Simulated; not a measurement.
Values are calculated unless marked as measured or tabulated.
Initial-state core-level shifts of the hassium ion Hs+ when its valence configuration changes from [Rn] 5f14 6d5 7s2. Code: a radial shooting solver on a logarithmic mesh with Libxc functionals. Model: Dirac Kohn-Sham, PBEsol, spin-unpolarised, spherical densities, point nucleus; open shells fill j = l - 1/2 first. Shifts are changes of the shell-averaged eigenvalues in eV (positive: less bound).

\begin{tabular}{lrrrr}
valence & 3s & 4p & 4f & 5d \\ \hline
5f14 6d4 7s2 7p1 & -2.865 & -2.857 & -2.858 & -2.855 \\
5f14 6d6 7p1 & +0.423 & +0.409 & +0.409 & +0.422 \\
5f14 6d5 7s1 7p1 & -1.162 & -1.167 & -1.167 & -1.161 \\
5f14 6d4 7s1 7p2 & -3.996 & -3.992 & -3.993 & -3.983 \\
5f14 6d7 & +3.017 & +3.000 & +3.002 & +3.021 \\
5f14 6d6 7s1 & +1.572 & +1.563 & +1.563 & +1.572 \\
5f12 6d7 7s2 & -17.561 & -17.101 & -17.258 & -14.533 \\
5f13 6d6 7s2 & -8.671 & -8.463 & -8.538 & -7.252 \\
5f12 6d5 7s2 7p2 & -23.779 & -23.286 & -23.444 & -20.666 \\
\end{tabular}

Time and hardware: 10 timed runs behind this took 0.17 to 0.19 s of wall time each (median 0.18 s), on one thread (processor not recorded).
